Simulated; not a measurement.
Values are calculated unless marked as measured or tabulated.
Problem. Fr IX, 79 electrons, occupied as [Xe] 4f14 5d10 6s1. Level of theory: Dirac Kohn-Sham, PBE, spin-unpolarised, spherical densities, finite nucleus; Fermi nuclear charge, rms radius 5.6951 fm (a radial shooting solver on a logarithmic mesh with Libxc functionals).

Spin-orbit splittings of the eigenvalues, e(l+1/2) - e(l-1/2), with zeta = 2 splitting/(2l+1) and mean radii in bohr:

shell  occ.  splitting (eV)  zeta (eV)  <r> j=l-1/2  <r> j=l+1/2
2p        6            2909       1939      0.05011      0.05966
3p        6           660.1      440.0       0.1506       0.1679
3d       10           137.6      55.03       0.1453       0.1505
4p        6           167.1      111.4       0.3495       0.3848
4d       10           31.10      12.44       0.3848       0.3957
4f       14               ?          ?       0.3939       0.3996
5p        6           36.19      24.13       0.7857       0.8650
5d       10           5.244      2.098       0.9893        1.017
6p        0           8.079      5.386        1.705        1.844

Estimate the 4f splitting.

Solution. 7.637 eV (zeta = 2.182 eV).

Time and hardware: the calculation behind this took 0.18 s (wall time) on one thread (processor not recorded).
